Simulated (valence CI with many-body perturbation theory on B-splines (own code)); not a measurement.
# Valence orbitals of Lv77+

Computed by configuration interaction combined with many-body perturbation theory (CI+MBPT): three valence electrons over a frozen Dirac-Fock core [Kr], radial functions for each j: 9 s, 9 p, 10 d, 8 f, 5 g, 3 h, 1 i, with the one-electron correlation potential Σ1 (screened to all orders), the two-electron term Σ2, the three-electron term Σ3, Breit, model QED; selected single and double excitations, second order for the rest (own B-spline code, finite nucleus).

The last digits are not significant, and no measured levels were compared; by estimate large intervals hold to a few tenths of a per cent, small ones and those within an open d or f shell to about a per cent. The list stops below the first excitations out of the core. Only levels of the ground parity were solved; by the run's estimate the other parity begins above the list, which can be wrong where configurations are misplaced. The start configuration was taken from a lighter ion of the sequence.

These are the spectroscopic orbitals of the CI (the correlating ones are not listed), shaped by the core and the other valence electrons. h is the expectation value of the core's Dirac-Fock operator, without the valence repulsion; Σ1 is computed up to l = 3 at one energy for each symmetry, that of its lowest orbital but kept below the first core excitation, so for empty shells it is not the orbital's own correlation shift; Breit and QED include the response of the core.

```tsv
Orbital	h (hartree)	Σ1 (cm⁻¹)	Breit (cm⁻¹)	QED (cm⁻¹)	⟨r⟩ (bohr)
5s1/2	-176.11	-15058	46366	30178	0.3456
6s1/2	-115.44	-6050	23942	16114	0.5270
7s1/2	-81.535	-3187	13799	9572	0.7470
5p1/2	-171.89	-16748	70359	7711	0.3424
6p1/2	-113.14	-6921	37282	4169	0.5260
7p1/2	-80.143	-3679	21235	2493	0.7482
5p3/2	-152.57	-10902	27810	7849	0.3884
6p3/2	-102.68	-4927	15398	4406	0.5813
7p3/2	-73.839	-2741	11242	2697	0.8135
4d3/2	-239.28	-27900	60413	-2483	0.2175
5d3/2	-146.34	-13965	27469	-739	0.3786
6d3/2	-99.238	-6604	15220	-350	0.5767
4d5/2	-232.02	-24935	38667	468	0.2259
5d5/2	-142.91	-13403	18081	553	0.3887
6d5/2	-97.326	-6244	10188	357	0.5889
4f5/2	-218.1	-51144	26058	-4053	0.2002
5f5/2	-136.71	-13915	11582	-1627	0.3680
4f7/2	-215.73	-39839	12106	-2378	0.2040
5f7/2	-135.55	-12527	5422	-852	0.3722
5g7/2	-130.9		1250	-870	0.3357
5g9/2	-130.4		-656	-495	0.3380
```

Among the shells of the start configuration 4d3, Σ1 is largest in size for 4d3/2, where it is 0.053 % of h.

Lowest root of each symmetry, sizes in configuration state functions:

```json
{"J": "1/2", "Parity": "even", "Roots": "2", "Reference": "40", "Variational": "3352", "Second order": "5119", "Change by selected CI (cm⁻¹)": "-3785", "Change by second order (cm⁻¹)": "-2"}
{"J": "3/2", "Parity": "even", "Roots": "3", "Reference": "70", "Variational": "5501", "Second order": "9904", "Change by selected CI (cm⁻¹)": "-4242", "Change by second order (cm⁻¹)": "-1"}
{"J": "5/2", "Parity": "even", "Roots": "3", "Reference": "84", "Variational": "6526", "Second order": "13127", "Change by selected CI (cm⁻¹)": "-3023", "Change by second order (cm⁻¹)": "-2"}
{"J": "7/2", "Parity": "even", "Roots": "2", "Reference": "81", "Variational": "6639", "Second order": "14103", "Change by selected CI (cm⁻¹)": "-3643", "Change by second order (cm⁻¹)": "-4"}
{"J": "9/2", "Parity": "even", "Roots": "2", "Reference": "70", "Variational": "6378", "Second order": "12787", "Change by selected CI (cm⁻¹)": "-3553", "Change by second order (cm⁻¹)": "-2"}
```

The run behind this took 50 s on one thread of Arm Neoverse V1. The host was shared with other jobs.
